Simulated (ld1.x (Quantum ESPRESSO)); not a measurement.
**Scattering properties, ultrasoft potential for boron**

B, ultrasoft, made with ld1.x (Quantum ESPRESSO) 7.5 (PBE, fully relativistic). Core [He], reference 2s1 2p2. Waves: 2s (bound): rcut 1.00, rcutus 1.15 bohr; 2s channel at 1.6 Ry: rcut 1.00, rcutus 1.15 bohr; 2p (bound): rcut 2.75, rcutus 3.50 bohr; 2p channel at 0.95 Ry: rcut 2.75, rcutus 3.50 bohr. Local part: all-electron potential smoothed inside 3.05 bohr (lloc = -2). Core correction: none. Augmentation charge: PSQ, inside the norm-conserving radii.

Open shells are filled in proportion to 2j + 1 (rel_dist='average').

The phase is arctan(r·u′/u) with u = r·R(r), unwrapped; energies in Ry, scanned from -3 to 5 Ry. A pole is an energy at which the radial function vanishes at the test radius. The pseudo phase is shifted by a multiple of π to meet the all-electron one at the reference energy, and phase errors are pseudo minus all-electron; the curves can meet again beyond the range given. Levels narrower than the energy grid can be missing from the lists of poles.

Q: For each channel, where are the poles, and over which energies does the pseudopotential scatter like the atom?

A:

```csv
channel,radius (bohr),reference energy (Ry),"poles, all-electron","poles, pseudo",unbroken range about the reference energy with phases within 0.05 rad,phase error 1 Ry above the reference energy (rad)
s,3.80,-0.73,"-0.64, 1.92","-0.64, 3.44",below 0.1,+0.097
p1/2,3.80,-0.30,"-0.16, 2.00","-0.15, 2.13",below 2.6,+0.011
p3/2,3.80,-0.30,"-0.16, 2.01","-0.15, 2.13",below 2.6,+0.011
```

The ghost test of this file was not conclusive. Its overlap operator is not positive definite in a basis up to 400 Ry (lowest eigenvalue s -0.55), so the file is unfit for use: the generalised eigenproblem breaks down once the basis is large enough, and its test numbers describe a broken file.

Phases in the s channel:

| E (Ry) | all-electron | pseudo |
| --- | --- | --- |
| -3.00 | 1.410 | 1.410 |
| -2.52 | 1.393 | 1.393 |
| -2.04 | 1.368 | 1.369 |
| -1.56 | 1.325 | 1.327 |
| -1.08 | 1.203 | 1.208 |
| -0.60 | -1.629 | -1.626 |
| -0.12 | -1.908 | -1.887 |
| 0.36 | -2.425 | -2.276 |
| 0.84 | -4.160 | -3.990 |
| 1.32 | -4.566 | -4.553 |
| 1.80 | -4.691 | -4.682 |
| 2.28 | -4.770 | -4.665 |
| 2.76 | -4.855 | -4.665 |
| 3.24 | -5.022 | -4.698 |
| 3.72 | -6.030 | -4.732 |
| 4.20 | -7.505 | -4.764 |
| 4.68 | -7.708 | -4.798 |

The calculation behind this took 1.1 s on one thread (processor not recorded).
